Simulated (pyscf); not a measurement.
## `[CH3][Ga][CH3]`, doublet

Gas-phase minimum from PySCF at ωB97X-D3(BJ)/def2-SVP, one conformer. Other isomers of [H₃C–Ga–CH₃]• were not searched in full and may lie lower. 

```
Ga
C 1 1.9947
H 2 1.0991 1 113.72
H 2 1.1040 3 108.85 1 -121.73
H 2 1.1042 3 108.73 4 -116.92
C 1 1.9948 2 117.54 3 -178.46
H 6 1.0991 1 113.72 2 179.36
H 6 1.1041 7 108.81 1 121.56
H 6 1.1041 7 108.77 8 116.90
```
Charge 0, spin multiplicity 2.

Properties at ωB97X-D3(BJ)/def2-SVP:

```json
{
  "harmonic_wavenumbers_unscaled": "37, 56, 150, 522, 555, 568, 596, 655, 778, 1199, 1211, 1423, 1429, 1435, 1446, 3050, 3051, 3145, 3146, 3186, 3186 cm⁻¹",
  "zero_point_energy": "44.1 kcal/mol",
  "rotational_symmetry_number": "2",
  "Entropy of this conformer at 298 K and 1 atm, rigid rotor and harmonic oscillator, modes under 100 cm⁻¹ raised to 100, before subtracting R ln 2 for the symmetry number": "325.6 J/(mol K)",
  "dipole_moment": "0.56 D",
  "Spin expectation value S2": "0.753"
}
```

Single-point totals, which compare only within one level:

| level | total energy (hartree) |
|---|---|
| ωB97X-D3(BJ)/def2-TZVP | -2004.67834 |
| PBE/def2-TZVP | -2004.25699 |
| r²SCAN/def2-TZVP | -2004.60469 |
| B3LYP-D3(BJ)/def2-TZVP | -2004.73626 |
| PBE0-D3(BJ)/def2-TZVP | -2004.31696 |
| M06-2X/def2-TZVP | -2004.61779 |
| ωB97M-D3(BJ)/def2-TZVP | -2004.71261 |

The lowest mode is so soft that the shape along it may change with the basis. Soft torsions are taken as harmonic, which can shift the entropy by several J/(mol K). Elements up to Kr have no core potential and no relativistic terms here.
